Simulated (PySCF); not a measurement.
**Finite-field polarisability of Ge²⁺ (germanium, charge +2)**

[Ar] 3d10 4s2, closed-shell 1S. Computed with PySCF 2.14 in x2c-TZVPPall with one added diffuse shell each of s, p, d type (7s6p5d1f, 57 functions), with scalar relativity by spin-free X2C-1e. Frozen: [Ar] 3d10. Energy changes in a uniform field (μhartree):

| axis | F (au) | HF | MP2 | CCSD | CCSD(T) |
| --- | --- | --- | --- | --- | --- |
| x | 0.0041 | -100.051 | -97.581 | -96.075 | -96.075 |
| x | 0.0082 | -400.231 | -390.352 | -384.334 | -384.334 |

Problem. Derive α along x at CCSD(T) from the two fields.

Solution. With ΔE = −αF²/2 − γF⁴/24, α = −(16 ΔE(F) − ΔE(2F))/(6F²) = 11.43 bohr³.

Problem. And the mean polarisability at each level?

Solution. HF 11.90, MP2 11.61, CCSD 11.43, CCSD(T) 11.43 bohr³.
